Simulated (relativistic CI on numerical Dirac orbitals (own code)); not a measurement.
# Og⁵⁶⁺: sensitivity of the levels to the model

Base calculation: Dirac-Coulomb-Breit CI, orbitals from a KLI potential per configuration, a model potential for QED, unscaled Slater integrals.

Configuration list (outside the closed core [Kr]): 4d10.4f14.5s2, 4d10.4f14.5s.5p, 4d10.4f14.5s.5d, 4d10.4f14.5s.5f, 4d10.4f14.5s.5g, 4d10.4f13.5s2.5p, 4d10.4f14.5p.5d, 4d10.4f14.5s.6s, 4d10.4f13.5s2.5d, 4d10.4f14.5p.5g, 4d10.4f14.5d.5f, 4d10.4f14.5s.6p, 4d9.4f14.5s2.5p, 4d10.4f13.5s2.5f, 4d10.4f14.5s.6d, 4d10.4f13.5s2.6s, 4d10.4f14.5p2, 4d10.4f13.5p3, 4d10.4f14.5d2, 4d10.4f13.5p.5d2, 4d10.4f14.5f2, 4d10.4f13.5p.5f2, 4d10.4f14.5p.5f, 4d10.4f13.5p2.5f, 4d10.4f14.5g2, 4d10.4f13.5p.5g2, 4d10.4f14.5d.5g, 4d10.4f13.5p.5d.5g. Double excitations out of closed p, d and f shells are left out; levels of such configurations are missing from the list, as are those of other unlisted configurations, and high levels can miss mixing partners. These lack a partner that the ground configuration has and come out too high: 4d10.4f13.5s2.5d, 4d9.4f14.5s2.5p, 4d10.4f13.5s2.6s, 4d10.4f13.5s2.5f.

Variants: (1) non-relativistic limit. Shifts of the energy above 4d10.4f14.5s2 1S_0, in eV, for the lowest level and the first level of each name with at least 55 % of one term (blank where a level changes its place among those of its configuration and J or its character, or is not in the variant):

| Level | Base | Δ(1) |
| --- | --- | --- |
| 4d10.4f14.5s2 1S_0 | 0.000 | 0.000 |
| 4d10.4f14.5s.5p 3P°_0 | 113.217 | -27.137 |
| 4d10.4f14.5s.5p 3P°_1 | 122.233 | -36.153 |
| 4d10.4f14.5p2 3P_0 | 254.046 | -66.234 |
| 4d10.4f14.5s.5p 3P°_2 | 514.636 | -428.556 |
| 4d10.4f14.5s.5p 1P°_1 | 528.918 | -420.584 |
| 4d10.4f13.5s2.5p 3D_3 | 548.842 |  |
| 4d10.4f13.5s2.5p 3G_3 | 598.924 |  |
| 4d10.4f14.5p2 3P_1 | 646.184 | -458.372 |
| 4d10.4f14.5p2 1D_2 | 648.060 |  |
| 4d10.4f14.5s.5d 3D_1 | 710.321 | -444.176 |
| 4d10.4f14.5s.5d 3D_2 | 714.489 | -448.344 |
| 4d10.4f14.5s.5d 3D_3 | 774.495 | -508.350 |
| 4d10.4f14.5s.5d 1D_2 | 781.322 | -501.966 |

At this charge energies of transitions that change n are usually good to better than 1 %, and those within a shell (Δn = 0) to a few per cent.

Ionisation energy from the two ground configurations alone: base 3105.38 eV.

LS names give the leading component of a level, which can be under half, so a name can repeat, a term be missing and a line seem to break the LS rules.

Timing: of two timed runs behind this, the shorter took 4.1 s of wall time and the longer 7.4 s, on one thread of Arm Neoverse V2. The hosts were shared, so the times are rough.
